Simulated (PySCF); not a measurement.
The numbers below are computed, except where a source is named.
# CH9BClGeSi2

CH9BClGeSi2 is a small molecule (built as: Ge site whose three back bonds go to CH2SiH3, Cl, BHSiH3), neutral, doublet. The structure, one conformer, was relaxed in the gas phase by PBE0-D3(BJ)/def2-SVP. No frequency run checks that it is a minimum.

SMILES: [SiH3][BH][Ge]([Cl])[CH2][SiH3]

Coordinates in Å:
```
Ge1    -0.036    0.022    1.407
C2     -1.030    1.219    0.255
Si3    -2.310    0.323   -0.815
Cl4    -1.207   -0.168    3.214
B5      1.609   -0.985    1.080
Si6     2.499   -0.724   -0.694
H7     -0.312    1.734   -0.404
H8     -1.538    1.966    0.886
H9     -3.267   -0.417    0.061
H10    -1.614   -0.650   -1.708
H11    -3.059    1.312   -1.647
H12     2.010   -1.702    1.962
H13     2.557   -2.007   -1.468
H14     3.907   -0.232   -0.539
H15     1.775    0.274   -1.552
```

EPR values by unrestricted B3LYP, IGLO-III on B C Cl Si, def2-TZVP-core on Ge, pcH-1 on H (-core: s and p functions uncontracted, three tight s functions added).

(1) Predict g and the largest hyperfine couplings. Where does the spin sit?

(2) How do the isotropic couplings move with BHandHLYP?

## Answers

(1) g = 2.0015, 2.0020, 2.0151. The spin sits on Ge1 (51 %, bonded to 1 B + 1 C + 1 Cl), B5 (46 %, bonded to 1 Ge + 1 Si + 1 H) by Mulliken populations.
```
atom  isotope  isotropic (MHz)  dipolar, principal values (MHz)
  B5      11B             18.9               -20.3, -19.8, 40.1
 Ge1     73Ge             -1.9                -41.7, 20.5, 21.2
 H14       1H             35.4                  -1.6, -1.0, 2.6
 H12       1H            -24.5                 -10.7, 0.1, 10.5
 H13       1H             32.2                  -1.6, -1.1, 2.7
 Si3     29Si            -31.3                   -3.4, 1.5, 1.9
```

(2) B5 18.9 to 12.6 MHz, Ge1 -1.9 to -13.1 MHz, H14 35.4 to 31.0 MHz, H12 -24.5 to -23.6 MHz.

Hyperfine couplings lack scalar relativity, which matters from Cu on.

Run times: of two timed runs behind this (inputs of 15 atoms), the shorter took 5 min of wall time and the longer 5.1 min, on one thread of Arm Neoverse V1. The hosts were shared, so the times are rough.
